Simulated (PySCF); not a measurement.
Computed with B3LYP-D3(BJ)/def2-TZVP // TPSS-D3(BJ)/def2-SVP (PySCF). All species are isolated molecules in the gas phase. B3LYP has the VWN-RPA correlation part, as in Gaussian. 

Reference species: [Pt(CO)3(CS)] (neutral, multiplicity 1).

```json
{
  "HOMO–LUMO gap": "4.87 eV",
  "HOMO": "-7.21 eV"
}
```

Changed species: [Pt(CO)4] (L = CO; the reference has L = CS).

Q: Predict the effect on the HOMO–LUMO gap and HOMO.

A: the HOMO–LUMO gap rises by 1.29 eV, to 6.16 eV; the HOMO decreases by 0.36 eV, to -7.57 eV.
